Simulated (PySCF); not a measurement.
# Correlation energy of Po⁻ (polonium, charge -1)

[Xe] 4f14 5d10 6s2 6p5, 2P determinant. Calculation: PySCF 2.14, in aug-cc-pVTZ-PP with one added diffuse shell each of d, f type with ECP60MDF (6s5p5d3f, 67 functions); a scalar-relativistic core potential. Frozen: 5s2 5p6 5d10; 7 electrons correlated.

```
  level  correlation energy (mhartree)
   CCSD                        -118.08
    (T)                          -4.99
CCSD(T)                        -123.07
```

Diagnostics: T1 = 0.0096, D1 = 0.0200, largest double amplitude 0.030.

Spin-orbit coupling, absent here, splits the open shell strongly.

Cost of the coupled-cluster step: about 5 core-seconds, for 7 correlated electrons.
